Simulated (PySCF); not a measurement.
# Computed properties of 1-butanol (C₄H₁₀O), SMILES CCCCO

C₄H₁₀O, SMILES CCCCO. Geometry: PBE0-D3(BJ)/def2-SVP. One conformer was computed; it need not be the lowest. All values are computed for the isolated molecule unless a solvent is named; none is compared with measurement here.

**Structure.** The optimised structure has Cs symmetry. All 39 harmonic modes at PBE0-D3(BJ)/def2-SVP (PySCF) are real, so it is a minimum. With heavy atoms numbered as in [CH3:1][CH2:2][CH2:3][CH2:4][OH:5], the shortest bond between them is C4–O5 at 1.403 Å and the longest C2–C3 at 1.521 Å.

**Vibrations.** The strongest infrared lines (harmonic, unscaled, degenerate partners summed) lie at 285 cm⁻¹ (119 km/mol, H 92 %), 2974 cm⁻¹ (63 km/mol, H 95 %), 3011 cm⁻¹ (59 km/mol, H 90 %, C 10 %). The softest mode is at 115 cm⁻¹ and the zero-point energy is 86.4 kcal/mol.

**Electronic structure.** ωB97X/def2-TZVP (PySCF) places the frontier levels at -10.29 and 3.20 eV, a gap of 13.49 eV, and gives a dipole moment of 1.56 D and a mean polarisability of 54.6 bohr³. PBE/def2-TZVP (PySCF) at the same geometry gives -6.09 and 0.27 eV, so its gap is 7.13 eV narrower. An orbital gap is neither the optical nor the fundamental gap.

**Excitations.** TDDFT-CAM-B3LYP/def2-SVPD (PySCF) has S1 at 6.89 eV (180 nm, f = 0.001, dark); the most intense of the 10 singlets computed lies at 8.81 eV (f = 0.05). T1 (TDA) is at 6.59 eV. TDDFT-PBE/def2-SVPD (PySCF) puts S1 at 6.15 eV. No vertical singlet excitation falls in the visible range (under 3.1 eV).

**NMR.** GIAO shifts at PBE0/pcSseg-1 (PySCF) (non-relativistic, atoms alike by connectivity averaged): ¹³C from 18.4 to 68.8 ppm against TMS; ¹H from 0.4 to 3.9 ppm against TMS.
